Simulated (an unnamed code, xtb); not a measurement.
Stretching the Si6–H7 bond in CH6BeSi (SMILES [CH3][Be][SiH3]) (multiplicity 1 held, fragments rigid). Energies count from the point at 1.489 Å.
Geometry at that point (charge 0, multiplicity 1):
```tsv
atom	x (Å)	y (Å)	z (Å)
Be	-0.0942	0.6089	-0.4323
C	-0.3037	1.9621	-1.3932
H	-1.0994	2.6140	-1.0162
H	-0.5713	1.6974	-2.4221
H	0.6055	2.5709	-1.4485
Si	0.1795	-1.1596	0.8234
H	0.2134	-2.4192	0.0293
H	-0.9139	-1.3209	1.8219
H	1.4519	-1.1149	1.5963
```

| level | energy at R = 4.766 Å (kcal/mol) | cost |
|---|---|---|
| GFN2-xTB | 86.27 | - |
| R-HF/cc-pV(D+d)Z | 163.58 | - |
| R-MP2/cc-pV(D+d)Z | 118.54 | - |
| U-MP2/cc-pV(D+d)Z | 83.34 | - |
| R-SCS-MP2/cc-pV(D+d)Z | 110.43 | - |
| U-SCS-MP2/cc-pV(D+d)Z | 85.97 | - |
| R-CCSD/cc-pV(D+d)Z | 95.49 | - |
| U-CCSD/cc-pV(D+d)Z | 85.78 | - |
| R-CCSD(T)/cc-pV(D+d)Z | 74.69 | - |
| U-CCSD(T)/cc-pV(D+d)Z | 85.92 | - |
| SC-NEVPT2 on CASSCF(2,2)/cc-pV(D+d)Z | 82.60 | ×1 |
| FIC-NEVPT4(SD) on CASSCF(2,2)/cc-pV(D+d)Z | 85.19 | ×1 |
| FIC-MRCISD on CASSCF(2,2)/cc-pV(D+d)Z | 85.48 | - |
| FIC-MRCISD+Q on CASSCF(2,2)/cc-pV(D+d)Z | 86.10 | ×2 |

The rows run from 74.69 (R-CCSD(T)/cc-pV(D+d)Z) to 163.58 kcal/mol (R-HF/cc-pV(D+d)Z). At this length restricted coupled cluster breaks down: R-CCSD ends too high (95.49) and R-CCSD(T) too low (74.69) beside U-CCSD(T) (85.92) and FIC-MRCISD+Q (86.10), which is a failure of the method on a closed-shell reference and not the bond's true energy. In cc-pV(D+d)Z the value moves U-MP2 83.34, U-CCSD 85.78, U-CCSD(T) 85.92, a shift of 2.59 from U-MP2 to U-CCSD(T).

R- and RO- levels are restricted; in cc, def2 and unpolarised 6-31G sets they are followed outwards from rest. Unrestricted levels (U-) break spin symmetry where that is lower. Active spaces are followed from a long bond inwards. Curves can end on different states.

Correlated levels freeze the cores.

Doubts at one or more of the structures used: a restricted determinant that unrestricted orbitals would lower (R-HF/cc-pV(D+d)Z, R-MP2/cc-pV(D+d)Z, R-SCS-MP2/cc-pV(D+d)Z, R-CCSD/cc-pV(D+d)Z, R-CCSD(T)/cc-pV(D+d)Z); a spin-contaminated determinant (U-MP2/cc-pV(D+d)Z, U-SCS-MP2/cc-pV(D+d)Z, U-CCSD/cc-pV(D+d)Z, U-CCSD(T)/cc-pV(D+d)Z); other coupled-cluster roots lie near (R-CCSD/cc-pV(D+d)Z, R-CCSD(T)/cc-pV(D+d)Z); T1 above 0.05 (R-CCSD/cc-pV(D+d)Z, R-CCSD(T)/cc-pV(D+d)Z).

Run with the unnamed code (Gaussian orbitals); xtb for the GFN methods. Each number belongs to the level named beside it. The GFN methods have no spin term and hold the electronic entropy of 300 K.

Costs are rough ratios of core time to FIC-NEVPT4(SD) on CASSCF(2,2)/cc-pV(D+d)Z (about 4 s over the structures, on one shared machine); a dash marks a level with no comparable run of its own.

The unnamed code is an electronic-structure program.
